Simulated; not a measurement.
Results of a calculation; reference values are marked as such.
All-electron atom: I3+ in [Kr] 4d9 5s2 5p2 6p1 (not the ground configuration). Level of theory: scalar-relativistic Kohn-Sham, PBE, spin-polarised, spherical densities, finite nucleus; open shells are filled with parallel spins first (spin-orbit coupling, left out, can overturn this in heavy ions); Fermi nuclear charge, rms radius 4.75 fm (a radial shooting solver on a logarithmic mesh with Libxc functionals).

Unscreened Slater integrals over Kohn-Sham orbitals (eV). They are taken over the spin-up orbitals. Empty in this configuration: 5d.

integral     value
F0(6p,6p)   5.7646
F2(6p,6p)   3.1901
F0(6p,5p)   7.0686
F2(6p,5p)   2.2052
G0(6p,5p)  0.43463
G2(6p,5p)  0.61630
F0(6p,5s)   7.1985
G1(6p,5s)  0.72142
F0(6p,4d)   7.6615
F2(6p,4d)   1.1057
G1(6p,4d)  0.27221
G3(6p,4d)  0.27875
F0(6p,5d)   6.7119
F2(6p,5d)   2.7439
G1(6p,5d)   1.2551
G3(6p,5d)   1.0891
F0(5p,5p)   12.331
F2(5p,5p)   6.7354
F0(5p,5s)   13.055
G1(5p,5s)   8.8224
F0(5p,4d)   15.220
F2(5p,4d)   4.5910
G1(5p,4d)   1.4395
G3(5p,4d)   1.3710
F0(5p,5d)   10.396
F2(5p,5d)   5.1961
G1(5p,5d)   6.0108
G3(5p,5d)   3.7830
F0(5s,5s)   13.977
F0(5s,4d)   16.916
G2(5s,4d)   2.1394
F0(5s,5d)   10.764
G2(5s,5d)   3.8525
F0(4d,4d)   27.345
F2(4d,4d)   13.903
F4(4d,4d)   9.2546
F0(4d,5d)   11.886
F2(4d,5d)   2.6677
F4(4d,5d)   1.1850
G0(4d,5d)  0.65672
G2(4d,5d)  0.79199
G4(4d,5d)  0.64983
F0(5d,5d)   9.2498
F2(5d,5d)   4.9453
F4(5d,5d)   3.3386

Derived for the open shells (J is the average intra-shell exchange parameter used in DFT+U). 4d: Racah B = F2/49 - 5 F4/441 = 0.1788 eV, C = 35 F4/441 = 0.7345 eV, C/B = 4.11, F4/F2 = 0.666, J = (F2 + F4)/14 = 1.654 eV. 5p: J = F2/5 = 1.347 eV. 6p: J = F2/5 = 0.6380 eV.

Cost: the run behind this took 0.24 s of wall time on one thread (processor not recorded).
